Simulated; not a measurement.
Calculated with an electronic-structure code (gas phase, PBE0-D4/def2-TZVP geometries, no zero-point term in ΔE). CCSD(T)/CBS is the MP2 limit (def2-TZVPP, def2-QZVPP) plus CCSD(T) − MP2 in def2-TZVPP, frozen cores. DFT in def2-TZVPP. For Mg outer-core shells are correlated without core-valence functions, which leaves a few kJ/mol of doubt a bond. One conformer a species, not always the lowest.

Reaction (redistribution): `[MgH][O][SiH3]` + `CB(C)O` → `CB(O)[SiH3]` + `C[O][MgH]`

| level | ΔE (kJ/mol) |
| --- | --- |
| PBE0 | 234.4 |
| BHLYP | 254.6 |
| MP2/def2-TZVPP | 262.9 |
| SCS-MP2/def2-TZVPP | 259.1 |

(1) What does CCSD(T)/CBS give? (Best estimate.)

Largest T1 diagnostic among the species: 0.013.

Results:

(1) Computed: +252.7 kJ/mol. The listed levels differ from it by -18.3, 1.9, 10.2, 6.4 kJ/mol.

From r2SCAN to r2SCAN0 (25 % exact exchange), in def2-TZVPP and without D4, ΔE moves by +5.4 kJ/mol. At CCSD(T), def2-SVP lies −25.9 kJ/mol from the extrapolated value and def2-TZVPP −2.3 kJ/mol.

CCSD(T)/CBS has its own doubt, a few kJ/mol and more with outer-core shells, so smaller differences from it don't rank the levels.

Wall times of runs on species here (7 to 11 atoms): PBE0-D4/def2-TZVPP single point (4 runs), 1.6 to 3.8 s each; PBE0-D4/def2-TZVP vibrational analysis (4 runs), 42 s to 3.3 min each. They ran on 2 threads of Intel Xeon Platinum 8259CL (where recorded). Some hosts were shared with other jobs. The program was a development build.
